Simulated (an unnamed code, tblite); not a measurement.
Cost and result up the ladder for C13H30Si13 (56 atoms). Total charge 0; singlet. Geometry: r2SCAN-D4/def2-SVP.

```xyz
56

Si    0.3638    2.5135    1.5603
Si    0.3954   -0.4720    3.6537
Si   -2.8347    1.6507    3.5327
Si   -2.7227    1.1779   -0.2923
Si   -2.6861   -1.8052    1.8044
C     2.6513    0.0489    1.1994
C     2.7337    2.2866   -0.7994
C     0.4961    1.3884   -1.8279
C     2.4092   -0.2227   -1.2969
C     0.2585   -0.7323    0.0975
C    -1.7327   -1.8487   -1.4319
C     0.4262   -1.0810   -2.4870
C    -1.4582    0.4720   -3.3153
Si   -0.4789    1.7016    3.5891
Si    2.5536    1.9499    1.0607
Si    2.6228   -0.5576    3.0018
Si   -0.3801    1.0739   -0.1414
Si   -0.3556   -1.5704    1.7245
Si   -3.5958    0.3530    1.7184
Si   -2.6600   -0.3068   -2.0685
Si   -2.7832   -2.8976   -0.2429
C     1.8554   -0.7048    0.0773
C     2.0362    1.2319   -1.6835
C     0.0215    0.3598   -2.8927
C     1.9430   -1.1673   -2.3955
C    -0.2081   -1.5981   -1.1611
H    -0.0311    3.9238    1.2380
H     0.0200   -1.2484    4.8786
H    -3.3580    3.0494    3.3963
H    -3.3630    1.0875    4.8189
H    -3.1459    2.5757   -0.6320
H    -3.0919   -2.5946    3.0112
H     3.7168   -0.1304    0.9378
H     2.3788    3.2997   -1.0601
H     3.8158    2.2746   -1.0276
H     0.2760    2.4082   -2.1964
H     3.5122   -0.2742   -1.2274
H    -1.7410   -2.4928   -2.3380
H     0.0786   -1.7604   -3.2881
H    -1.7190    1.5258   -3.5198
H    -1.5907   -0.0659   -4.2725
H    -0.0071    2.5221    4.7536
H     3.6761    2.5704    1.8341
H     3.6029    0.2725    3.7741
H     3.0766   -1.9869    3.0683
H     0.2391   -2.9562    1.7330
H    -5.0959    0.3203    1.6994
H    -3.9351   -0.7242   -2.7341
H    -4.1327   -3.0764   -0.8696
H    -2.1675   -4.2568   -0.0790
H     2.1558   -1.7716    0.1523
H     2.4401    1.3730   -2.7079
H     0.6190    0.5847   -3.8008
H     2.4026   -0.8907   -3.3608
H     2.2551   -2.2021   -2.1692
H     0.2427   -2.5997   -0.9959
```

The unnamed code on 2 threads of AMD EPYC 7R13 on a shared host and a share (18 GiB) of an NVIDIA H100 80GB HBM3; xTB runs through tblite. Times are rough, summed over both states, and most runs start from the orbitals of an earlier one. PBE0-D4/def2-SVP serves as the yardstick here, not as an exact answer. The other state is a doublet.

The xTB rows come from tblite. LC-ωPBE has ω = 0.4 bohr⁻¹. Single mean-field runs in def2-SVP are fitted with def2-universal-jkfit.

Raw xTB energies of ions are shifted by several eV.

| level | functions | vertical IE (eV) | difference from PBE0-D4/def2-SVP (eV) |
| --- | --- | --- | --- |
| LC-ωPBE/def2-SVP (with forces) | 566 | 7.94 | 0.34 |
| PBE0-D4/def2-SVP | 566 | 7.60 | 0.00 |
| GFN2-xTB | 199 | 10.06 | 2.45 |
| PBE-D4/def2-SVP (with forces) | 566 | 7.20 | -0.40 |
| GFN1-xTB | 229 | 11.87 | 4.27 |

Task: Estimate how long each takes.

Result: PBE-D4/def2-SVP (with forces) 16 s; PBE0-D4/def2-SVP 18 s; LC-ωPBE/def2-SVP (with forces) 25 s. On shared hardware such times vary by a factor of up to 3.

Wall-clock times with 56 atoms in the input: PBE-D4/def2-SVP single point in the unnamed code (2 runs), 7 to 8.5 s each on one NVIDIA H100 GPU, with 2 threads; PBE0-D4/def2-SVP single point in the unnamed code (2 runs), 6.5 to 11 s each on one NVIDIA H100 GPU, with 2 threads; LC-wPBE/def2-SVP single point in the unnamed code (2 runs), 11 to 14 s each on one NVIDIA H100 GPU, with 2 threads. They ran on 2 threads of AMD EPYC 7R13, plus one NVIDIA H100 GPU. Each time covers all that its run computed. The machines and some GPUs were shared with other jobs. The unnamed code was a development build.
